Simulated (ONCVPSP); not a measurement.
## Cm (Z = 96) ONCV: all-electron and pseudo phase curves

| Property | Result |
| --- | --- |
| Element | Cm (Z = 96) |
| Generator | ONCVPSP 4.0.1 |
| Type | optimised norm-conserving Vanderbilt (ONCV) |
| Functional | PBE |
| Relativity | fully relativistic |
| Frozen core | [Xe] 4f14 5d10 |
| Valence charge | 18 |
| Reference configuration | 5f7 6s2 6p6 6d1.5 7s1.5 |
| Partial waves | 6s+7s: rc 2.50 bohr, ncon 3, nbas 6, qcut 3.9 1/bohr, 2 projectors; 6p: rc 1.70 bohr, ncon 4, nbas 6, qcut 4.3 1/bohr, 1 projector; 6d: rc 4.00 bohr, ncon 4, nbas 8, qcut 3.8 1/bohr, 2 projectors, debl 1.4 Ha; 5f: rc 1.65 bohr, ncon 4, nbas 8, qcut 11.7 1/bohr, 3 projectors, debl 2.6 Ha |
| Local potential | polynomial inside 1.25 bohr (lpopt 4, dvloc0 2 Ha) |
| Core correction | none |

Open shells are filled in proportion to 2j + 1.

The phase is arctan(r·R′/R) of the radial function R(r), unwrapped; energies in Ha, scanned from -4 to 5 Ha. A pole is an energy at which the radial function vanishes at the test radius. The pseudo phase is shifted by a multiple of π to meet the all-electron one at the reference energy, and phase errors are pseudo minus all-electron; the curves can meet again beyond the range given. Levels narrower than the energy grid can be missing from the lists of poles.

```csv
channel,radius (bohr),reference energy (Ha),"poles, all-electron","poles, pseudo",unbroken range about the reference energy with phases within 0.05 rad,phase error 1 Ha above the reference energy (rad)
s,2.53,-0.16,"-1.96, 2.25","-1.96, 0.81, 2.40",below 0.7,-1.250
p3/2,1.73,-0.84,1.72,"0.82, 3.02",below 0.6,-0.020
p1/2,1.73,-1.27,0.40,"0.21, 3.31",below 0.7,-0.010
d5/2,4.06,-0.06,"0.08, 1.43, 3.66","0.08, 1.43, 2.08, 4.12",below 1.9,+0.000
d3/2,4.06,-0.08,"0.04, 1.37, 3.56","0.04, 1.37, 2.92, 4.15",below 2.2,+0.001
f7/2,1.68,-0.21,0.46,0.46,the whole range,-0.000
f5/2,1.68,-0.26,0.36,0.36,the whole range,-0.000
```

Note: no bound ghost flagged; GHOST(+) flagged for s at 21.3 eV, d5/2 at 56.2 eV, d3/2 at 78.6 eV.

Phases in the p1/2 channel:

```tsv
E (Ha)	all-electron	pseudo
-3.98	1.160	1.152
-3.74	1.119	1.110
-3.50	1.067	1.055
-3.26	0.995	0.981
-3.02	0.895	0.878
-2.78	0.748	0.725
-2.54	0.519	0.491
-2.30	0.171	0.141
-2.06	-0.273	-0.296
-1.82	-0.678	-0.688
-1.58	-0.960	-0.963
-1.34	-1.142	-1.143
-1.10	-1.264	-1.264
-0.86	-1.349	-1.351
-0.62	-1.412	-1.416
-0.38	-1.461	-1.469
-0.14	-1.501	-1.514
0.10	-1.535	-1.553
0.34	-1.564	-1.591
0.58	-1.590	-1.631
0.82	-1.615	-1.675
1.06	-1.638	-1.732
1.30	-1.660	-1.821
1.54	-1.683	-2.006
1.78	-1.707	-2.649
2.02	-1.732	-4.001
2.26	-1.760	-4.409
2.50	-1.791	-4.548
2.74	-1.827	-4.620
2.98	-1.871	-4.666
3.22	-1.926	-4.701
3.46	-1.996	-4.729
3.70	-2.093	-4.754
3.94	-2.231	-4.777
4.18	-2.437	-4.800
4.42	-2.747	-4.823
4.66	-3.159	-4.847
4.90	-3.568	-4.873
```

The ONCVPSP run behind this took 10 s of wall time on one thread (processor not recorded).
